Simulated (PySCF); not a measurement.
The PySCF input:
```python
from pyscf import gto, scf, mp

mol = gto.Mole()
mol.atom = '''
    B     0.00000000    0.00000000    0.00000000
'''
mol.basis = 'cc-pvdz'
mol.spin = 1
mol.verbose = 4
mol.build()

mf = scf.UHF(mol)
mf.kernel()

pt = mp.MP2(mf)
pt.kernel()
print('E(MP2) = %.10f' % pt.e_tot)
```

Estimate the number of basis functions that MP2/cc-pVDZ (PySCF) returns for this input.

14

Estimate the SCF-reference HOMO energy that MP2/cc-pVDZ returns for this input.

-8.58 eV

Estimate the MP2 correlation energy that MP2/cc-pVDZ returns for this input.

-0.0375 Eh

Estimate the SCF-reference dipole moment that MP2/cc-pVDZ returns for this input.

0.00 D

These values belong to the state on which the SCF converged, which isn't shown to be the lowest.
